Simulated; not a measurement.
# Reading a saddle point

A first-order saddle point of CH7ClOSi, singlet, PBE0-D4/def2-TZVP, with one imaginary mode of 1297i cm⁻¹:

| atom | x (Å) | y (Å) | z (Å) |
| --- | --- | --- | --- |
| Si1 | -0.5153 | -0.4835 | -1.0509 |
| H2 | 1.1079 | -0.3038 | -1.5816 |
| H3 | -0.2847 | -1.9191 | -0.7594 |
| H4 | -1.8089 | -0.1442 | -0.3867 |
| Cl5 | -1.1084 | -0.1283 | -3.0139 |
| H6 | 1.1965 | 0.1893 | -0.6016 |
| O7 | 0.3971 | 0.5664 | 0.1292 |
| C8 | 0.2830 | 0.5548 | 1.5494 |
| H9 | 0.6865 | 1.4869 | 1.9430 |
| H10 | -0.7759 | 0.4770 | 1.8020 |
| H11 | 0.8221 | -0.2956 | 1.9705 |

Basis: def2-TZVPP and def2-QZVPP; cores frozen in the correlated methods. Extrapolation: Hartree–Fock as exp(−7.88 √X), correlation as X^−2.97.

Q: Which contacts change along the imaginary mode, and what lies on either side? (Judge from chemistry; the calculation decides.)

A: By the calculation: The step is SiH₃Cl ([SiH3][Cl]) + CH₄O ([CH3][OH]) → CH₅ClOSi ([CH3][O][SiH2][Cl]) + H₂, with the molecules in contact on both sides. Shortening one way: Si1–O7, H2–H6; lengthening the same way: Si1–H2, H6–O7.
| pair | one side (Å) | saddle (Å) | other side (Å) |
| --- | --- | --- | --- |
| Si1–O7 | 2.60 | 1.82 | 1.63 |
| H2–H6 | 2.75 | 1.10 | 0.75 |
| Si1–H2 | 1.48 | 1.72 | 4.64 |
| H6–O7 | 0.96 | 1.15 | 2.57 |

Q: Which side is lower, and how far does the saddle lie above each? (Judge from chemistry; the value comes from the calculation.)

A: Computed: The side with Si1–O7, H2–H6 short is lower by 61.8 kJ/mol; the saddle lies 220.7 kJ/mol above it and 158.9 kJ/mol above the other (CCSD(T) at an estimated basis limit (MP2 extrapolated from triple and quadruple zeta, plus CCSD(T) − MP2 in triple zeta); electronic energies).

T1 diagnostic: at most 0.012.

Labels in which every atom is bracketed show which atoms are joined, not bond orders.

For scale, one of the runs: CCSD(T)/def2-TZVPP, 244 basis functions, launched by `dft run in.yaml --threads 4 --pin off --events-out ev --progress --plain --max-ram 9574MiB`. The run took 110 s on 4 CPU threads of an Arm Neoverse V1 (shared host), with 4.7 GiB of host memory at its peak.
